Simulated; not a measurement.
Reactions of C₄H₁₂N₂ (`CC(C)(N)CN`).

Isolated molecules relaxed with PBE0-D4/def2-TZVP; ΔE leaves out vibrations. CCSD(T)/CBS is the MP2 limit (def2-TZVPP, def2-QZVPP) plus CCSD(T) − MP2 in def2-TZVPP, frozen cores. This one scheme is used for every species. Functionals use def2-TZVPP. Elements past krypton have def2 core potentials. For Br, In outer-core shells are correlated without core-valence functions, which leaves a few kJ/mol of doubt a bond. Scalar relativity is left out up to krypton. Each species was taken in one conformer, which may not be the lowest.

```tsv
reaction	CCSD(T)/CBS(def2) (eV)
`CC(C)(N)CN` + `[OH][In]([OH])[Br]` → `C[O][In]([OH])[Br]` + `CC(N)CN`	0.79
`CC(C)(N)CN` + `C=CCC` → `C=C(C)CC` + `CC(N)CN`	?
`CC(C)(N)CN` + `N=CO` → `N=COCN` + `CC(C)N`	0.62
`CC(C)(N)CN` + `[NH2][AlH][NH2]` → `C[NH][AlH][NH2]` + `CC(N)CN`	0.62
`CC(C)(N)CN` + CH₃SH → `CSCN` + `CC(C)N`	?
`CC(C)(N)CN` + `[CH2]1[NH][AlH]1` → `C[N]1[CH2][AlH]1` + `CC(N)CN`	0.35
```

Fill in the missing values. (An estimate is asked.)

The program gave: `CC(C)(N)CN` + `C=CCC` → `C=C(C)CC` + `CC(N)CN`: +0.02 eV; `CC(C)(N)CN` + CH₃SH → `CSCN` + `CC(C)N`: +0.10 eV.

Largest T1 diagnostic: 0.015, for `C[N]1[CH2][AlH]1`.

Wall-clock times of runs on species here: CCSD(T)/def2-QZVPP single point (4 runs), 14 s to 9.2 min each. They ran on 2 to 4 threads of various AMD EPYC, Arm Neoverse and Intel Xeon processors, plus one NVIDIA H100 GPU for one of the runs. Shared hosts and GPUs; development build.
